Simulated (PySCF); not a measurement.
## Correlation energy of Am²⁺ (americium, charge +2)

[Rn] 5f7, high-spin 8S determinant. All numbers are calculated (PySCF 2.14, scalar relativity by spin-free X2C-1e, in cc-pVDZ-X2C (9s8p6d4f1g, 100 functions)). Frozen: [Xe] 4f14 5d10; 15 electrons correlated.

| level | correlation energy (mhartree) |
| --- | --- |
| CCSD | -417.76 |
| (T) | -11.60 |
| CCSD(T) | -429.36 |

Diagnostics: T1 = 0.0076, D1 = 0.0146, largest double amplitude 0.024.

Problem. Is a single reference adequate?

Solution. Yes, within this model without spin-orbit coupling: T1 lies below 0.03 and no double amplitude reaches 0.07.
